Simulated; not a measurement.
Abstraction of Cl: MgCl2 + GeH(CH3)2 → MgCl + GeH(CH3)2Cl

Species: MgCl2 `[Cl][Mg][Cl]`, singlet; GeH(CH3)2, doublet; MgCl, doublet; GeH(CH3)2Cl, singlet. A radical takes Cl: the energy is the difference in strength between the Mg–Cl bond broken and the Ge–Cl bond made.

Shapes, held fixed at every level: PBE0-D4/def2-TZVP. Programs: an electronic-structure code. The zero-point and thermal change to 298 K, harmonic and unscaled (PBE0-D4/def2-TZVP), is +2.6 kJ/mol.

Estimate ΔH(298 K) of this reaction.

The highest level, CCSD(T)/def2-TZVPP, gives ΔH(298 K) = +20.0 kJ/mol; the levels span +18.2 to +34.0. The column of differences is taken from that level and isn't an error. No measured value is set beside it here. Open shells run unrestricted unless RO is named. Relativity is left out for Ge unless named. Correlated rows may include outer-core shells of Ge, Mg, which these sets cover unevenly.

| level | kind | ΔH(298 K) (kJ/mol) | less CCSD(T)/def2-TZVPP |
| --- | --- | --- | --- |
| HF/def2-SVP | Hartree–Fock | +34.0 | +14.0 |
| r2SCAN-D4/def2-TZVPP | meta-GGA | +27.7 | +7.7 |
| B3LYP-D4/def2-TZVPP | global hybrid | +25.8 | +5.8 |
| BHLYP-D4/def2-TZVPP | global hybrid | +24.5 | +4.5 |
| PBE0-D4/def2-TZVPP | global hybrid | +18.2 | -1.8 |
| r2SCAN0-D4/def2-TZVPP | global hybrid | +27.0 | +7.0 |
| wB97M-V/def2-TZVPP | range-separated hybrid | +33.9 | +13.9 |
| CCSD(T)/def2-TZVPP | coupled cluster or CI | +20.0 | 0.0 |

Timing: 36 timed runs behind this (inputs of 2 to 11 atoms) took 0.35 s to 4.5 min of wall time each (median 3.8 s), on 2 to 4 threads of Arm Neoverse V1 or Arm Neoverse V2 (where recorded). Some hosts were shared with other jobs. The program was a development build.
